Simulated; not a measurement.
Computed with an electronic-structure code on PBE0-D4/def2-TZVP structures; ΔE is electronic, products minus reactants. CCSD(T)/CBS is the MP2 limit (def2-TZVPP, def2-QZVPP) plus CCSD(T) − MP2 in def2-TZVPP, frozen cores. This one scheme is used for every species. DFT in def2-TZVPP. B3LYP here is the variant with VWN-RPA as its local correlation; programs differ in this. One conformer a species, not always the lowest.

`CCO[Si](C)(F)F` + `[OH][AlH2]` → `C[Si](F)(F)[O][AlH2]` + ethanol  (ligand exchange at the Si–O bond)

```tsv
level	ΔE (kJ/mol)	difference from CCSD(T)/CBS
PBE-D4	-17.7	4.6
r2SCAN-D4	-20.6	1.7
PBE0-D4	-21.6	0.7
ωB97M-V	-20.1	2.2
B2PLYP	-22.6	-0.3
PBE	-20.1	2.2
r2SCAN	-21.6	0.7
PBE0	-23.7	-1.4
B3LYP	-23.8	-1.5
HF/def2-TZVPP	-32.3	-10.0
MP2/def2-TZVPP	-20.9	1.4
CCSD(T)/def2-TZVPP	-22.3	0.0
MP2/def2-QZVPP	-21.3	1.0
SCS-MP2/def2-QZVPP	-23.1	-0.8
HF/CBS(def2)	-33.5	-11.2
CCSD/CBS(def2)	-24.2	-1.9
CCSD(T)/CBS	-22.3	0
```

Largest T1 diagnostic among the species: 0.012.

In def2-TZVPP, CCSD(T) changes the Hartree–Fock value by +9.9 kJ/mol (the triples alone add +1.9 kJ/mol) and MP2 changes it by +11.4 kJ/mol. From PBE to PBE0 (25 % exact exchange), in def2-TZVPP and without D4, ΔE moves by −3.6 kJ/mol.

CCSD(T)/CBS has its own doubt, a few kJ/mol and more with outer-core shells, so smaller differences from it don't rank the levels.

Wall times of runs on species here (5 to 15 atoms): PBE-D4/def2-TZVPP single point (4 runs), 0.7 to 2.2 s each on 2 to 4 threads, plus one NVIDIA H100 GPU for one of the runs; PBE0-D4/def2-TZVP vibrational analysis (2 runs), 22 to 63 s each on 2 threads. They ran on AMD EPYC 7R13 or AMD EPYC 9R45 (where recorded). Some hosts and some GPUs were shared, and the program was a development build.
